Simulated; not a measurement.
A set of 12 reactions (substitution), with CCSD(T)/CBS values in kJ/mol:

| reaction | ΔE |
| --- | --- |
| `CB(F)BCl` + `N[SiH2]C=O` → `CN[SiH2]C=O` + `FBBCl` | 97.2 |
| `ClCCCCCl` + `OCF` → `FCOCCCl` + `CCCl` | 40.5 |
| `C=CCOC(C)=O` + `OCCO` → `COCCO` + `C=CCOC=O` | 68.2 |
| `CCC(=O)OC` + `[OH][Sn][F]` → `C[O][Sn][F]` + `CCC(=O)O` | 4.5 |
| `CCC(=O)OC` + `[Cl][InH][SeH]` → `C[Se][InH][Cl]` + `COC(C)=O` | 6.4 |
| `C[CH]([AlH2])CO` + `O=CO` → `C[CH]([AlH2])OC=O` + CH₃OH | 43.2 |
| `BNC(O)F` + H–F → `OC(F)F` + `BN` | -6.3 |
| `C=CCC1BC1` + NH₃ → `NCC1BC1` + `C=C` | 44.3 |
| `CC(=S)CCl` + `[OH][GeH3]` → `CC(=S)[O][GeH3]` + `CCl` | -0.3 |
| `NC(=O)[SiH](F)Cl` + CH₃NH₂ → `CNC(N)=O` + `F[SiH2]Cl` | -32.7 |
| `B[CH2][GeH2][Cl]` + `C=N` → `BCN=C` + `[Cl][GeH3]` | 73.5 |
| `FC[BH][AlH2]` + H₂Se → `[AlH2][BH]C[SeH]` + H–F | -58.9 |

Calculated with an electronic-structure code (gas phase, PBE0-D4/def2-TZVP geometries, no zero-point term in ΔE). CCSD(T)/CBS is the MP2 limit (def2-TZVPP, def2-QZVPP) plus CCSD(T) − MP2 in def2-TZVPP, frozen cores. This one scheme is used for every species. DFT in def2-TZVPP. B3LYP here is the variant with VWN-RPA as its local correlation; programs differ in this. def2 core potentials past Kr. For Ge, In, Se, Sn outer-core shells are correlated without core-valence functions, which leaves a few kJ/mol of doubt a bond. Scalar relativity is left out up to krypton. Each species was taken in one conformer, which may not be the lowest. Close contacts that the SMILES don't draw, and that count in the energies: O···Al 2.06 Å in `C[CH]([AlH2])OC=O`; Al···F 2.14 Å in `FC[BH][AlH2]`; Se···Al 2.75 Å in `[AlH2][BH]C[SeH]`.

Q: Give the mean, mean absolute and largest difference (level minus CCSD(T)/CBS, kJ/mol) for: PBE-D4, r2SCAN-D4, PBE0-D4, ωB97X-V, ωB97M-V, B2PLYP, r2SCAN, B3LYP, HF/def2-TZVPP, SCS-MP2/def2-TZVPP, CCSD/def2-TZVPP, MP2/def2-QZVPP, MP2/CBS(def2), CCSD/CBS(def2). (Best estimate.)

A: The calculation gave: 
```tsv
level	mean	mean absolute	largest
PBE-D4	-3.2	5.5	-12.6
r2SCAN-D4	-2.8	6.8	17.6
PBE0-D4	-2.4	3.9	-9.4
ωB97X-V	-3.1	7.1	20.6
ωB97M-V	-1.1	5.2	19.2
B2PLYP	-3.2	6.3	19.0
r2SCAN	-3.0	7.5	19.2
B3LYP	-4.8	10.2	31.5
HF/def2-TZVPP	-6.8	14.3	36.6
SCS-MP2/def2-TZVPP	-1.9	2.4	-5.6
CCSD/def2-TZVPP	-1.4	3.4	7.6
MP2/def2-QZVPP	0.9	3.7	-11.9
MP2/CBS(def2)	1.5	4.5	-13.7
CCSD/CBS(def2)	-0.2	1.6	4.2
```

The largest T1 diagnostic in the set is 0.018, for `[OH][Sn][F]` (customary mark 0.02).

CCSD(T)/CBS is a level of theory with its own doubt, and the functionals carry their triple-zeta basis error, so these figures describe this set and don't rank the functionals.

Wall times of runs on species here (2 to 15 atoms): PBE-D4/def2-TZVPP single point (46 runs), 0.2 to 12 s each on 2 to 4 threads, plus one NVIDIA H100 GPU for 2 of the runs; B97M-V/def2-TZVPP single point (34 runs), 0.45 to 16 s each on 2 to 4 threads, plus one NVIDIA H100 GPU for one of the runs; MP2/def2-QZVPP single point (32 runs), 3.5 to 69 s each on 2 to 4 threads, plus one NVIDIA H100 GPU for 4 of the runs; PBE0-D4/def2-TZVP vibrational analysis (34 runs), 1.2 s to 11 min each on 2 to 4 threads, plus one NVIDIA H100 GPU for 2 of the runs. They ran on various AMD EPYC, Arm Neoverse and Intel Xeon processors (where recorded). Some hosts and some GPUs were shared, so the times are rough. The program was a development build.
